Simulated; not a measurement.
Pa XXI, 71 electrons, occupied as [Xe] 4f14 5d3.

Method: Dirac Kohn-Sham, BLYP, spin-unpolarised, spherical densities, finite nucleus; open shells fill j = l - 1/2 first; Fermi nuclear charge, rms radius 5.6995 fm; computed with a radial shooting solver on a logarithmic mesh with Libxc functionals.

Energy parts (eV):
| part | energy |
|---|---|
| total | -738757.66 |
| kinetic | 899146.92 |
| electron-nucleus | -1870313.18 |
| Hartree | 244753.34 |
| exchange-correlation | -12344.75 |

Orbitals (lengths in bohr, moments of r in powers of bohr; <r^-3> diverges for s and p1/2):
1s1/2: occ. 2; eigenvalue (eV) -113077.5; <1/r> 120.1; <r> 0.01388; <r^2> 0.0002703
2s1/2: occ. 2; eigenvalue (eV) -21388.74; <1/r> 30.31; <r> 0.05750; <r^2> 0.003987
2p1/2: occ. 2; eigenvalue (eV) -20653.95; <1/r> 30.29; <r> 0.04660; <r^2> 0.002750
2p3/2: occ. 4; eigenvalue (eV) -17027.50; <1/r> 22.50; <r> 0.05668; <r^-3> 33970; <r^2> 0.003916
3s1/2: occ. 2; eigenvalue (eV) -5698.326; <1/r> 11.05; <r> 0.1496; <r^2> 0.02576
3p1/2: occ. 2; eigenvalue (eV) -5360.127; <1/r> 10.96; <r> 0.1405; <r^2> 0.02315
3p3/2: occ. 4; eigenvalue (eV) -4526.121; <1/r> 8.909; <r> 0.1587; <r^-3> 8395; <r^2> 0.02927
3d3/2: occ. 4; eigenvalue (eV) -3981.302; <1/r> 8.813; <r> 0.1369; <r^-3> 1493; <r^2> 0.02199
3d5/2: occ. 6; eigenvalue (eV) -3810.892; <1/r> 8.393; <r> 0.1423; <r^-3> 1156; <r^2> 0.02362
4s1/2: occ. 2; eigenvalue (eV) -1752.838; <1/r> 4.746; <r> 0.3249; <r^2> 0.1193
4p1/2: occ. 2; eigenvalue (eV) -1599.964; <1/r> 4.641; <r> 0.3232; <r^2> 0.1190
4p3/2: occ. 4; eigenvalue (eV) -1382.205; <1/r> 3.935; <r> 0.3589; <r^-3> 2218; <r^2> 0.1463
4d3/2: occ. 4; eigenvalue (eV) -1136.004; <1/r> 3.758; <r> 0.3555; <r^-3> 369.9; <r^2> 0.1456
4d5/2: occ. 6; eigenvalue (eV) -1095.579; <1/r> 3.612; <r> 0.3662; <r^-3> 279.2; <r^2> 0.1542
4f5/2: occ. 6; eigenvalue (eV) -772.2583; <1/r> 3.352; <r> 0.3544; <r^-3> 68.94; <r^2> 0.1467
4f7/2: occ. 8; eigenvalue (eV) -761.6937; <1/r> 3.297; <r> 0.3595; <r^-3> 64.66; <r^2> 0.1508
5s1/2: occ. 2; eigenvalue (eV) -689.5859; <1/r> 2.184; <r> 0.6578; <r^2> 0.4823
5p1/2: occ. 2; eigenvalue (eV) -628.0443; <1/r> 2.092; <r> 0.6779; <r^2> 0.5139
5p3/2: occ. 4; eigenvalue (eV) -570.0912; <1/r> 1.851; <r> 0.7398; <r^-3> 602.5; <r^2> 0.6110
5d3/2: occ. 3; eigenvalue (eV) -475.0056; <1/r> 1.694; <r> 0.7913; <r^-3> 92.21; <r^2> 0.7036
5d5/2: occ. 0; eigenvalue (eV) -464.9693; <1/r> 1.648; <r> 0.8089; <r^-3> 70.19; <r^2> 0.7348

The highest occupied level is 5d3/2 at -475.01 eV. The density falls to 0.001 e/bohr^3 at r = 1.76 bohr. Summed over all electrons, <r^2> = 11.68 bohr^2, which gives a Langevin (diamagnetic) susceptibility term of -9.25 x 10^-6 cm^3/mol. For comparison, the ionisation energy in NIST's Atomic Spectra Database is 488 eV (theoretical). In exact Kohn-Sham theory the highest level is minus the ionisation energy, but local and semilocal functionals leave it too shallow, through self-interaction and a potential that decays too fast; potentials with the right tail come closer.

Beside tabulated values, note that spin-unpolarised runs miss the spin-polarisation part of the exchange energy of open shells.

Timing: the run behind this took 0.14 s (wall time) on one thread (processor not recorded).
